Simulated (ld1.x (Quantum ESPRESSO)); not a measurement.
**Cutoff test, V (Z = 23), PAW**

- Element: V
- Generator: ld1.x (Quantum ESPRESSO) 7.5
- Type: PAW
- Functional: PBE
- Relativity: scalar-relativistic
- Frozen core: [Ar]
- Valence charge: 5
- Reference configuration: 3d3 4s2 4p0
- Partial waves: 4s (bound): rcut 2.35, rcutus 2.70 bohr; 4s channel at 0.05 Ry: rcut 2.35, rcutus 2.70 bohr; 4p (bound, empty): rcut 2.90, rcutus 3.85 bohr; 4p channel at 2.35 Ry: rcut 2.90, rcutus 3.85 bohr; 3d (bound): rcut 2.25, rcutus 2.35 bohr; 3d channel at 0.15 Ry: rcut 2.25, rcutus 2.35 bohr
- Local potential: all-electron potential smoothed inside 2.10 bohr (lloc = -1)
- Core correction: Bessel-smoothed model core, default radius (core density twice the valence density)
- Augmentation charge: GAUSS, radius 1.80 bohr

The pseudo-atom Hamiltonian at the reference potential is diagonalised in spherical Bessel functions j_l(qr) that vanish at 20 bohr, with q² up to the cutoff. All-electron valence levels (Ry): 4s -0.3456, 4p -0.1061, 3d -0.3796.

Question: How do the lowest levels (Ry) of each channel move with the cutoff, and are there ghosts?

Answer:

```csv
cutoff (Ry),s #1,s #2,p #1,p #2,d #1,f #1,f #2,Σ f·Δε (mRy)
8,-0.3455,0.0020,-0.1061,0.0445,-0.3121,0.1064,0.2253,202.5
10,-0.3456,0.0020,-0.1061,0.0445,-0.3504,0.1064,0.2253,87.8
12,-0.3456,0.0020,-0.1061,0.0445,-0.3685,0.1064,0.2253,33.3
15,-0.3456,0.0020,-0.1061,0.0445,-0.3761,0.1064,0.2253,10.4
18,-0.3456,0.0020,-0.1061,0.0445,-0.3792,0.1064,0.2253,1.2
21,-0.3456,0.0020,-0.1061,0.0445,-0.3793,0.1064,0.2253,0.8
25,-0.3456,0.0020,-0.1061,0.0445,-0.3794,0.1064,0.2253,0.7
30,-0.3456,0.0020,-0.1061,0.0445,-0.3795,0.1064,0.2253,0.2
400,-0.3456,0.0020,-0.1061,0.0445,-0.3796,0.1064,0.2253,0.0
```

Result: no extra level below or beside the all-electron valence levels (s, p, d, f tested); 10 mRy is reached at 18 Ry and 1 mRy at 21 Ry.

Its largest configuration-test error is -553 meV.

Run time: the calculation behind this took 6.4 s of wall time on one thread (processor not recorded).
